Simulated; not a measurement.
H3Si, charge +1, singlet, at a GFN2-xTB geometry (a state made from the parent by changing its charge).

Here is a job for the program.
Input:
```yaml
crystal:
  periodic: [false, false, false]
  atoms:
    - {symbol: Si, position_ang: [0.00000000, -0.00000000, -0.00000000]}
    - {symbol: H, position_ang: [-0.00225122, 1.46487536, -0.01035909]}
    - {symbol: H, position_ang: [1.26905148, -0.73079251, -0.03772063]}
    - {symbol: H, position_ang: [-1.26680026, -0.73408285, 0.04807972]}
basis:
  gaussian:
    orbitals: 6-31G*
hamiltonian:
  xc: {name: B2GP-PLYP}
total_charge: 1
```

### Question
What is the computed total energy (B2GP-PLYP/6-31G*)?

### Answer
-290.7274 Eh

### Question
Predict the MP2 correlation energy from B2GP-PLYP/6-31G*.

### Answer
-0.0745 Eh
